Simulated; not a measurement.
Input:

Input:
```yaml
crystal:
  periodic: [false, false, false]
  atoms:
    - {symbol: Se, position_ang: [-1.69319154, 0.06242990, -0.02419136]}
    - {symbol: C, position_ang: [-0.00077143, -0.22172457, 0.47130751]}
    - {symbol: Se, position_ang: [1.69332767, -0.02330204, -0.05898055]}
basis:
  gaussian:
    orbitals: aug-cc-pVTZ
total_charge: -1
magnetization: {spin_polarized: true, initial_magnetization: 1}
correlation: {method: ccsd_t, electrons: outside_noble_gas}
```

### Question
Predict the final energy.

### Answer
-4838.16014 Eh (CCSD(T)/aug-cc-pVTZ). The basis has 164 functions.
